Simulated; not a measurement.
`C=N[SiH](O)Br` and `C=N[SiH2]Br` differ in one atom or group.

PBE0-D4/def2-TZVP geometries, multiplicity 1. Each molecule was computed in one conformer, which needn't be the lowest.

Scalar relativity is left out up to krypton.

```json
{"property": "size of the dipole moment (ωB97M-V/def2-TZVPP) / D", "`C=N[SiH](O)Br`": "2.12"}
{"property": "LUMO energy (PBE0/def2-TZVPP) / eV", "`C=N[SiH](O)Br`": "-1.36"}
{"property": "HOMO energy (ωB97M-V/def2-TZVPP) / eV", "`C=N[SiH](O)Br`": "-9.92"}
{"property": "LUMO energy (PBE/def2-TZVPP) / eV", "`C=N[SiH](O)Br`": "-2.45"}
{"property": "HOMO energy (B3LYP/def2-TZVPP) / eV", "`C=N[SiH](O)Br`": "-7.37"}
{"property": "LUMO energy (ωB97M-V/def2-TZVPP) / eV", "`C=N[SiH](O)Br`": "0.86"}
```

Task: What does the change do to each property? (Best estimate.)

Result: Computed: 
| property | `C=N[SiH2]Br` | shift |
| --- | --- | --- |
| size of the dipole moment (ωB97M-V/def2-TZVPP) / D | 2.51 | 0.39 |
| LUMO energy (PBE0/def2-TZVPP) / eV | -1.44 | -0.08 |
| HOMO energy (ωB97M-V/def2-TZVPP) / eV | -9.92 | 0.00 |
| LUMO energy (PBE/def2-TZVPP) / eV | -2.53 | -0.08 |
| HOMO energy (B3LYP/def2-TZVPP) / eV | -7.37 | 0.00 |
| LUMO energy (ωB97M-V/def2-TZVPP) / eV | 0.76 | -0.10 |

Dipoles are sizes alone; their direction can turn.

B3LYP here is the variant with VWN-RPA as its local correlation; programs differ in this.

Spin–orbit coupling is left out; it splits and shifts lone-pair levels of the heavy atoms by tenths of an eV.

Positive LUMOs are unbound, so they and the gaps depend on the basis.

Wall times of runs on species here (8 to 9 atoms): PBE0-D4/def2-TZVPP single point (2 runs), 1.9 to 3.4 s each; B97M-V/def2-TZVPP single point, 7 s; wB97M-V/def2-TZVPP single point (2 runs), 7.5 to 13 s each; PBE0-D4/def2-TZVP relaxation (2 runs), 18 to 66 s each; PBE0-D4/def2-TZVP vibrational analysis, 72 s. They ran on 4 threads of Arm Neoverse V1 or Arm Neoverse V2. The hosts were shared, and the program was a development build.
